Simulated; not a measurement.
The gradient vanishes at this geometry of PtH2.

```xyz
3

Pt    -0.0100     0.0160    -0.7401
H      1.0414     0.0204     0.3566
H     -1.0313    -0.0365     0.3835
```
Charge 0, spin multiplicity 1.

Question: Minimum or saddle, according to B3LYP (VWN5)/def2-TZVP with def2 ECPs, restricted as run?

Answer: Minimum. Vibrational wavenumbers (cm⁻¹): 801, 2395, 2437. No other multiplicity that converged ends lower. Spin–orbit coupling is left out, which matters for heavy atoms.
